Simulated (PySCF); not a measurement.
Work out the structure from these simulated measurements.

Elements present: C, H, N and Si. Monoisotopic mass: 130.0383 u.

* Rotational structure: rotational constants A, B, C: 3.821, 1.139, 1.068 GHz [PBE0-D3(BJ)/def2-SVP]
* Dipole: 0.65 D [CAM-B3LYP/def2-SVPD]
* 13C NMR: chemical shifts (computed TMS as zero) by class: 149.0 (1 C), 125.9 (1 C), 22.1 (1 C) ppm [GIAO KT2/pcSseg-1]
* Valence photoelectron: vertical ionisation energy: 9.20 eV [ΔSCF CAM-B3LYP/def2-SVPD]
* UV, strongest line: among the 10 lowest singlet transitions: S4 at 6.76 eV (183 nm, f = 0.352) [TDDFT CAM-B3LYP/def2-SVPD]
* UV, first state: lowest singlet excitation: 5.75 eV (216 nm, f = 0.000) [TDDFT CAM-B3LYP/def2-SVPD]
* Triplet: lowest triplet excitation (Tamm–Dancoff): 4.15 eV [TDA CAM-B3LYP/def2-SVPD]

Gas-phase values; electronic properties from PySCF, density fitting. Levels stand in brackets. Geometry: PBE0-D3(BJ)/def2-SVP, one conformer, isolated molecule. Each NMR value is the plain mean over a class of atoms that symmetry, rotation or inversion makes alike.

Question: Which formula fits the mass and the elements?

Answer: C3H10N2Si2 (calculated 130.0383). No other formula that holds each of these elements comes within 0.0003 u with a fitting electron parity and a possible valence count.

Question: Propose a structure and show how it fits.

Answer: Numbering: `[CH2:1]=[C:2]([CH3:3])[SiH:4]1[NH:5][SiH2:6][NH:7]1`. Its formula, C3H10N2Si2, gives 2 degrees of unsaturation: 1 ring and 1 π bond in the structure found. 3 carbons fall into 3 classes; from least to most shielded: fully substituted alkene carbon [C2] (149.0 ppm), terminal =CH2 carbon [C1] (125.9 ppm), allylic carbon [C3] (22.1 ppm). By its constants the optimised geometry is an asymmetric top. Structure: `C=C(C)[SiH]1N[SiH2]N1`. The assignments are read from this structure; whether some other isomer fits the data as well wasn't checked.

Conformer computed: `[CH2:1]=[C:2]([CH3:3])[SiH:4]1[NH:5][SiH2:6][NH:7]1`: C1–C2–Si4–N5 -131°.

Wall time of the runs with 17 atoms in the input: KT2/pcSseg-1 NMR shielding, 36 s; PBE0-D3(BJ)/def2-SVP geometry optimisation, 79 s; TDDFT CAM-B3LYP/def2-SVPD, 5.1 min. They ran on one thread of Arm Neoverse V1. Each time covers all that its run computed. The hosts were shared with other jobs, which can slow a run.
